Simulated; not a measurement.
Input file for CH5CuOS (`C[S][Cu-][OH2+]`):

```yaml
crystal:
  periodic: [false, false, false]
  atoms:
    - {symbol: C, position_ang: [0.254654, 1.677132, -1.299172]}
    - {symbol: S, position_ang: [1.448162, 0.640396, -0.394244]}
    - {symbol: Cu, position_ang: [0.250963, -0.769520, 0.623265]}
    - {symbol: O, position_ang: [-0.777227, -2.137302, 1.621684]}
    - {symbol: H, position_ang: [-0.319938, 1.099493, -2.023623]}
    - {symbol: H, position_ang: [-0.431275, 2.191701, -0.625874]}
    - {symbol: H, position_ang: [0.828872, 2.430374, -1.841940]}
    - {symbol: H, position_ang: [-0.672254, -2.088656, 2.577338]}
    - {symbol: H, position_ang: [-0.581966, -3.043608, 1.362555]}
basis:
  gaussian: {orbitals: def2-TZVPP}
correlation: {method: ccsd_t, frozen_orbitals: {C: 1, Cu: 9, H: 0, O: 1, S: 5}}
output: {orbitals: {seedname: orbitals}}
```

```sh
$ dft run in.yaml --threads 4 --pin off --events-out ev --progress --plain --max-ram 10444MiB
```

The program prints (abridged):

```
Functional definition: HF
1469 factors; integrals over basis functions are off by at most 6.5e-4 eV
mean field evaluation 1: about -58558.3895 eV, gradient 7.0e1 eV
mean field evaluation 2: about -58558.5875 eV, gradient 7.0e1 eV
mean field evaluation 4: about -58564.1761 eV, gradient 7.7e0 eV
mean field evaluation 8: about -58564.3455 eV, gradient 8.4e-1 eV
mean field evaluation 16: about -58564.3508 eV, gradient 2.9e-6 eV
mean field -58564.35078354 eV, -2152.2001949525 hartree, gradient 2.9e-6 eV, S^2 0.000000; 0 other end points of the search recorded, 0 dependent functions left out
16 core orbitals not correlated: weight in the atoms' cores, before any rotation towards them, 1.000 or more for the frozen orbitals, at most 0.000 for the correlated occupied ones
reference -58564.35078354 eV, -2152.2001949525 hartree; 16, 16 occupied and 206, 206 virtual orbitals, 1469 factors
second order -31.09368643 eV of doubles, -0.00000000 eV of singles
cycle   1  -28.48625082 eV  change     2.6e0 eV  update   2.1e-1
cycle   2  -29.64678481 eV  change    -1.2e0 eV  update   1.4e-1
cycle   3  -29.97704280 eV  change   -3.3e-1 eV  update   4.2e-2
cycle   4  -29.98499164 eV  change   -7.9e-3 eV  update   2.1e-2
cycle   5  -29.95323527 eV  change    3.2e-2 eV  update   1.1e-2
cycle   6  -29.95037783 eV  change    2.9e-3 eV  update   5.1e-3
cycle   7  -29.95285374 eV  change   -2.5e-3 eV  update   2.6e-3
cycle   8  -29.95163430 eV  change    1.2e-3 eV  update   9.3e-4
cycle   9  -29.95159333 eV  change    4.1e-5 eV  update   5.1e-4
cycle  10  -29.95240558 eV  change   -8.1e-4 eV  update   2.0e-4
cycle  11  -29.95238561 eV  change    2.0e-5 eV  update   1.0e-4
cycle  12  -29.95219716 eV  change    1.9e-4 eV  update   4.3e-5
cycle  13  -29.95228059 eV  change   -8.3e-5 eV  update   2.2e-5
cycle  14  -29.95222768 eV  change    5.3e-5 eV  update   1.2e-5
cycle  15  -29.95222352 eV  change    4.2e-6 eV  update   4.6e-6
perturbative correction -1.27781536 eV, -0.0469588483 hartree
Total energy: -58595.58082242 eV, -2153.3478777129 hartree
```

It took 2.2 min on 4 threads of an Arm Neoverse V2 on a shared host, with 4.3 GiB of host memory at the peak.

MP2 recovers 99.6 % of the CCSD(T) correlation energy and the triples give 4.1 %; T1 = 0.0224.
